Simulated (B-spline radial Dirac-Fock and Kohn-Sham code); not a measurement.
## Levels of muonic ²⁸²Rg

Nucleus: ²⁸²Rg, Fermi distribution (skin thickness 2.3 fm), rms radius 6.0522 fm (empirical formula).

Input of the calculation (task.json; shells as n, l, electrons):

```json
{"items": [{
  "Z": 111,
  "q": 0,
  "cfg": [[1, 0, 2], [2, 0, 2], [2, 1, 6], [3, 0, 2], [3, 1, 6], [3, 2, 10], [4, 0, 2], [4, 1, 6], [4, 2, 10], [4, 3, 14], [5, 0, 2], [5, 1, 6], [5, 2, 10], [5, 3, 14], [6, 0, 2], [6, 1, 6], [6, 2, 10], [7, 0, 1]],
  "A": 282,
  "rrms": 6.0522,
  "do": "muonic",
  "nuclei": [[282, 282.169343, 6.0522, "empirical formula", "fermi"]]
}]}
```

Launch: `python xray2_run.py task.json out`

These are calculated numbers from a radial B-spline solver; the model is the Dirac equation of a negative muon with reduced mass in the field of a spherical finite nucleus, with the Uehling potential to all orders; nuclear polarisation, deformation, hyperfine structure, self-energy, higher-order vacuum polarisation, relativistic recoil and electron screening are left out. For strongly deformed nuclei the low levels mix with nuclear rotations, which this model lacks.

```tsv
level	binding (keV)	point nucleus, no QED (keV)	vacuum polarisation (keV)	⟨r⟩ (fm)
1s1/2	15550	43680	92.810	7.5
2s1/2	5909	11550	32.724	19.8
2p1/2	8342	11550	56.428	12.2
2p3/2	8010	9050	52.641	12.8
3s1/2	3016	4827	13.917	39.3
3p1/2	3786	4827	20.211	29.3
3p3/2	3704	4081	19.435	30.0
3d3/2	4055	4081	23.632	22.5
3d5/2	3924	3923	21.551	23.6
4d3/2	2269	2287	10.427	45.7
4d5/2	2217	2219	9.709	47.0
4f5/2	2228	2219	8.931	39.7
4f7/2	2197	2188	8.496	40.6
5f5/2	1425	1421	4.615	69.9
5f7/2	1409	1405	4.405	71.0
5g7/2	1408	1405	3.909	61.8
5g9/2	1399	1395	3.808	62.5
6g7/2	978.1	975.9	2.210	99.2
6g9/2	972.6	970.4	2.155	100.0
6h9/2	972.3	970.4	1.892	88.5
6h11/2	968.7	966.9	1.862	89.0
```

Question: By how much does the finite nuclear size lower the 1s binding energy?

Answer: By 28220 keV, 64.62 % of the point-nucleus value (point value plus vacuum polarisation less the binding energy). The 1s orbit has ⟨r⟩ = 7.5 fm.
